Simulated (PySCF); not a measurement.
# Telling isomers of C5H12OSi apart by NMR

PySCF 2.14 calculation with GIAO PBE0/pcSseg-1 shieldings and coordinates at the GFN2-xTB level; no solvent model, rapidly exchanging positions averaged, one computed conformer, non-relativistic Hamiltonian.

Scale: TMS for 1H (σ = 31.72 ppm) and 13C (σ = 186.93 ppm) (reference shieldings calculated alike). Where no couplings were computed, multiplicities follow the n + 1 count of equivalent neighbours, and m marks all less simple cases (inequivalent or close neighbours, rings, F or P nearby). Shifts are as computed. Against solution values, carbons near 30 ppm lie about +3 ppm off and those near 130 ppm about +5 ppm. Of 1211 compounds with measured shifts, 218 miss one by over three times the rms of a fit or turn the order of signals round; such compounds aren't used in these exercises. OH and NH positions are gas-phase values without hydrogen bonding to other molecules.

(1) Tabulate the signals of `CO[C@@H]1[C@H](C)[C@H]1[SiH3]`, `C=CO[SiH2]C(C)C`, `CC(C)[C@H]([SiH3])C=O`, `CC[C@H]1C[Si@H](O)C1` and their relative energies.

(2) What is the quickest way to tell C=CO[SiH2]C(C)C from CC[C@H]1C[Si@H](O)C1?

(3) What is the quickest way to tell CO[C@@H]1[C@H](C)[C@H]1[SiH3] from CC(C)[C@H]([SiH3])C=O?

(4) What is the quickest way to tell CC(C)[C@H]([SiH3])C=O from CC[C@H]1C[Si@H](O)C1?

Results:

(1) 
| SMILES | carbon types | δC | δH | E rel. (kcal/mol) |
| --- | --- | --- | --- | --- |
| CO[C@@H]1[C@H](C)[C@H]1[SiH3] | 3×CH 2×CH3 | 66.6, 60.6, 21.1, 15.1, 6.0 | 3.83 (d, 3H), 3.50 (s, 3H), 2.92 (m, 1H), 1.30 (d, 3H), 0.77 (m, 1H), -0.67 (m, 1H) | 51.0 |
| C=CO[SiH2]C(C)C | 2×CH 1×CH2 2×CH3 | 152.9, 100.6, 18.5, 17.8 | 6.56 (m, 1H), 4.87 (m, 1H), 4.75 (d, 2H), 4.51 (m, 1H), 1.27 (m, 1H), 1.11 (m, 6H) | 16.9 |
| CC(C)[C@H]([SiH3])C=O | 3×CH 2×CH3 | 208.7, 52.8, 31.3, 27.8, 23.8 | 9.92 (d, 1H), 3.92 (d, 3H), 2.10 (m, 1H), 1.88 (m, 1H), 1.07 (d, 3H), 1.05 (d, 3H) | 29.2 |
| CC[C@H]1C[Si@H](O)C1 | 1×CH 3×CH2 1×CH3 | 38.7, 33.0, 31.6, 15.1 | 5.29 (m, 1H), 1.87 (m, 1H), 1.77 (m, 2H), 1.50 (br s, 1H), 1.33 (m, 2H), 1.13 (m, 2H), 0.92 (t, 3H) | 0.0 |

Energies are electronic energies at PBE0/pcSseg-1 on these geometries, without zero-point or thermal terms, each for the one conformer computed, which needn't be the lowest.

(2) Both give the same number of carbon signals, but DEPT or the intensities differ. The first has an alkene carbon bearing oxygen (CH) at 152.9 ppm, the second an sp3 CH2 at 38.7 ppm. In the proton spectra the most deshielded non-exchanging signals are 6.56 (m, 1H) and 5.29 (m, 1H).

(3) Both give the same number of carbon signals, with the same numbers of each carbon type, so the positions decide. The first has a methyl carbon bonded to O (CH3) at 60.6 ppm, the second an aldehyde carbonyl carbon (CH) at 208.7 ppm. Their most deshielded carbons lie at 66.6 and 208.7 ppm. In the proton spectra the most deshielded non-exchanging signals are 3.83 (d, 3H) and 9.92 (d, 1H).

(4) Count the carbon signals: 5 against 4. The first has an aldehyde carbonyl carbon (CH) at 208.7 ppm, the second an sp3 CH2 at 38.7 ppm. In the proton spectra the most deshielded non-exchanging signals are 9.92 (d, 1H) and 5.29 (m, 1H).

Timing: 4 timed runs behind this (PBE0/pcSseg-1 NMR shielding; inputs of 19 atoms) took 28 to 57 s of wall time each, on one thread of various Arm Neoverse processors. The hosts were shared with other jobs.
